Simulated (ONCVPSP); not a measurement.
# How hard is this actinium (Ac) ONCV potential?

ONCVPSP 4.0.1 input, shortened (lines: element, Z, core and valence counts, functional; n l f; lmax; l rc ep ncon nbas qcut; lloc lpopt rc5 dvloc0; l nproj debl; icmod fcfact rcfact), LDA (Perdew-Wang 92), fully relativistic:

```
  Ac 89.00   13    4  -001012      upf
    1    0    2.00
    2    0    2.00
    2    1    6.00
    3    0    2.00
    3    1    6.00
    3    2   10.00
    4    0    2.00
    4    1    6.00
    4    2   10.00
    4    3   14.00
    5    0    2.00
    5    1    6.00
    5    2   10.00
    6    0    2.00
    6    1    6.00
    6    2    1.00
    7    0    2.00
    3
    0    2.70    0.00    4    7    4.00
    1    3.00    0.00    3    6    4.40
    2    4.00    0.00    4    8    3.60
    3    3.10    0.04    4    7    4.10
    4    5    2.45    6.00
    0    2    3.40
    1    2    1.90
    2    1    1.50
    3    2    0.40
    1    0.40    0.00
```

Open shells are filled in proportion to 2j + 1.

**Question.** For each optimised wave give the share of its norm inside rc, the residual kinetic energy above qcut (Ha) and the cutoffs (Ha) for errors of 10, 1, 0.1 and 0.01 mHa per electron.

**Answer.**

```
               wave  norm inside rc  residual KE  10 mHa  1 mHa  0.1 mHa  0.01 mHa
                 6s           0.969      3.8e-05     3.6    6.0      7.4      15.5
                 7s           0.101      7.9e-05     1.9    6.0      7.8      18.9
           6p j=3/2           0.906      8.3e-07     2.6    3.8      6.4       8.1
p projector 2 j=3/2           0.265      2.7e-05     3.6    5.5      8.3      16.1
           6p j=1/2           0.959      2.1e-07     3.8    5.0      6.1       6.9
p projector 2 j=1/2           0.305      1.5e-05     3.9    4.9      6.3      13.5
           6d j=5/2           0.666      1.6e-07     2.5    3.6      4.6       5.2
           6d j=3/2           0.715      3.3e-07     2.7    3.8      4.8       5.4
f projector 1 j=7/2           0.014      1.2e-04     4.2    6.7      9.3      19.4
f projector 2 j=7/2           0.091      5.3e-03     7.8   12.5     23.4      27.0
f projector 1 j=5/2           0.836      6.2e-03     8.0   18.3     23.2      75.5
f projector 2 j=5/2           0.090      5.9e-03     7.9   13.2     24.3      27.6
```

The occupied waves need 6.0 Ha and 7.8 Ha for 1 and 0.1 mHa. The cutoffs count occupied waves only; projector 1 of the f channel, the hardest unoccupied one, needs 18 Ha at the loose tolerance. 1 of 4 tests not solved or not reliable.

The ONCVPSP run behind this took 10 s of wall time on one thread (processor not recorded).
